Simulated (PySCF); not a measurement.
## Where the electron goes

Species: C6H10FN.
SMILES with atom numbers: `[CH:1]#[C:2][C@H:3]([CH2:4][F:5])[N:6]([CH3:7])[CH3:8]` (hydrogens: H9 on C1; H10 on C3; H11, H12 on C4; H13, H14, H15 on C7; H16, H17, H18 on C8)

Structure used (GFN2-xTB), in Å, numbered top down from 1:
```
atom  x, y, z in Å
C1     1.937    1.649   -0.627
C2     1.358    0.766   -0.062
C3     0.575   -0.291    0.569
C4     1.111   -1.674    0.165
F5     2.219   -1.985    0.913
N6    -0.858   -0.205    0.290
C7    -1.167   -0.225   -1.127
C8    -1.462    0.941    0.941
H9     2.477    2.417   -1.095
H10    0.695   -0.212    1.658
H11    1.422   -1.710   -0.883
H12    0.357   -2.439    0.375
H13   -0.730    0.624   -1.671
H14   -2.249   -0.192   -1.242
H15   -0.803   -1.151   -1.568
H16   -1.086    1.900    0.557
H17   -2.539    0.900    0.784
H18   -1.267    0.892    2.011
```

Computed with TDDFT wB97X-D/def2-SVPD, vertical, gas phase, core orbitals frozen in the response (PySCF 2.14.0, density-fitted response routines).

Frontier orbitals with the atoms that hold most of them (Löwdin shares over 4%, at most four atoms; ? is withheld):

```tsv
orbital	ε (eV)	atoms
HOMO-3	-11.68	F5 35%, C4 22%, H11 13%, C3 7%
HOMO-2	-10.12	C1 40%, C2 39%, C3 6%
HOMO-1	-9.92	?
HOMO	?	N6 58%, C8 8%, C7 8%, H16 5%
LUMO	2.27	?
LUMO+1	2.47	C1 27%, C2 23%, C3 9%, H9 8%
LUMO+2	2.68	C1 26%, C2 18%, H9 9%, C4 7%
```

Problem. Give the leading atoms of the HOMO-1.

Solution. C1 (bonded to C and H) 40%; C2 (bonded to 2 C) 37%; C3 (bonded to 2 C, N and H) 7%; C4 (bonded to C, F and 2 H) 5%.

Problem. Which atoms hold the LUMO, and with what shares?

Solution. C1 (bonded to C and H) 17%; C8 (bonded to N and 3 H) 12%; C7 (bonded to N and 3 H) 10%; C4 (bonded to C, F and 2 H) 8%.

Problem. What is the HOMO energy, and the HOMO–LUMO gap?

Solution. ε(HOMO) = -8.57 eV; the gap is 10.85 eV (0.3986 hartree).

Problem. How does S1 compare with the orbital gap of 10.85 eV?

Solution. S1 is at 6.51 eV (f = 0.011), 4.34 eV below the gap, made of HOMO→LUMO+1 (64%), HOMO→LUMO (27%). Its leading pair isn't HOMO and LUMO; the energies of that pair differ by 11.04 eV. 

Next come S2 at 6.63 eV (f 0.0008), HOMO-1→LUMO+1 (73%); S3 at 6.84 eV (f 0.012), HOMO→LUMO (42%), HOMO→LUMO+1 (20%), HOMO→LUMO+2 (12%); S4 at 6.97 eV (f 0.0075), HOMO→LUMO+2 (30%), HOMO-2→LUMO+2 (17%), HOMO→LUMO (11%); S5 at 7.02 eV (f 0.0087), HOMO-2→LUMO+1 (34%), HOMO-1→LUMO+2 (20%), HOMO→LUMO+1 (9%).

Löwdin shares depend on the basis, the more so with diffuse functions.

Cost: about 60 s of CPU time on one thread; the machine was shared, so the figure is rough.

One conformer stands for the species.
